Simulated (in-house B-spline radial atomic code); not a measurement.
RPA and G0W0 for At III (At2+), [Xe] 4f14 5d10 6s2 6p3, highest spin, as one setting changes: the share of exact exchange in the PBE hybrid start. A dash marks a level of low quasi-particle weight. Computed with a B-spline radial code for spherical atoms: all electrons, scalar-relativistic (spin-free one-electron X2C), finite nucleus, each spin shell either full or empty, empty states to l = 9 with an (l + 1/2)⁻⁴ tail; G0W0 by contour deformation at full frequency.

Without the two-electron picture change, the correlation of inner shells comes somewhat too large for so heavy an element.

Spin-orbit coupling, left out, splits p levels strongly here.

```json
{"share of exact exchange in the PBE hybrid start": "0", "mean-field level (eV)": "-24.075", "G0W0 level (eV)": "6p up -29.012", "RPA correlation (Eh)": "-7.4778"}
{"share of exact exchange in the PBE hybrid start": "0.1", "mean-field level (eV)": "-24.617", "G0W0 level (eV)": "6p up -29.053", "RPA correlation (Eh)": "-7.4274"}
{"share of exact exchange in the PBE hybrid start": "0.2", "mean-field level (eV)": "-25.159", "G0W0 level (eV)": "6p up -29.086", "RPA correlation (Eh)": "-7.3784"}
{"share of exact exchange in the PBE hybrid start": "0.3", "mean-field level (eV)": "-25.704", "G0W0 level (eV)": "6p up -29.113", "RPA correlation (Eh)": "-7.3305"}
{"share of exact exchange in the PBE hybrid start": "0.4", "mean-field level (eV)": "-26.249", "G0W0 level (eV)": "6p up -29.135", "RPA correlation (Eh)": "-7.2838"}
{"share of exact exchange in the PBE hybrid start": "0.5", "mean-field level (eV)": "-26.796", "G0W0 level (eV)": "6p up -29.152", "RPA correlation (Eh)": "-7.2382"}
{"share of exact exchange in the PBE hybrid start": "0.6", "mean-field level (eV)": "-27.343", "G0W0 level (eV)": "6p up -29.167", "RPA correlation (Eh)": "-7.1936"}
{"share of exact exchange in the PBE hybrid start": "0.7", "mean-field level (eV)": "?", "G0W0 level (eV)": "?", "RPA correlation (Eh)": "?"}
{"share of exact exchange in the PBE hybrid start": "0.8", "mean-field level (eV)": "?", "G0W0 level (eV)": "?", "RPA correlation (Eh)": "?"}
{"share of exact exchange in the PBE hybrid start": "0.9", "mean-field level (eV)": "-28.991", "G0W0 level (eV)": "6p up -29.195", "RPA correlation (Eh)": "-7.0655"}
{"share of exact exchange in the PBE hybrid start": "1", "mean-field level (eV)": "-29.542", "G0W0 level (eV)": "6p up -29.201", "RPA correlation (Eh)": "-7.0246"}
```

Task: What belongs in the row for 0.8?

Result: mean-field level (eV): -28.441; G0W0 level (eV): 6p up -29.187; RPA correlation (Eh): -7.1073.

Task: What belongs in the row for 0.7?

Result: mean-field level (eV): -27.892; G0W0 level (eV): 6p up -29.178; RPA correlation (Eh): -7.15.

Task: At what share of exact exchange does G0W0 leave the highest level unchanged?

Result: Near 0.94, where the shift changes sign (-0.204 eV at 0.9, +0.341 eV at 1).

Cost: 5 timed runs behind this took 15 to 16 s of wall time each (median 15 s), on one thread (processor not recorded).
